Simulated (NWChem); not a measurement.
```
                SMILES  formula  geometry optimised at
-  -------------------  -------  ---------------------
A  [Ga]([F])([CH3])[F]  CH3F2Ga          PBE0/def2-SVP
B    [CH3][La]([F])[F]  CH3F2La          PBE0/def2-SVP
C        [F][Zn][SiH3]  ZnSiH3F          PBE0/def2-SVP
D    [CH3][Bi]([F])[F]  CH3BiF2          PBE0/def2-SVP
```

**Question.** Rank by lowest singlet excitation energy, lowest first, as NWChem gives it at PBE/def2-SVPD, TDA; def2 core potentials past Kr.

**Answer.** B (2.73 eV), D (4.68 eV), C (6.28 eV), A (6.81 eV)
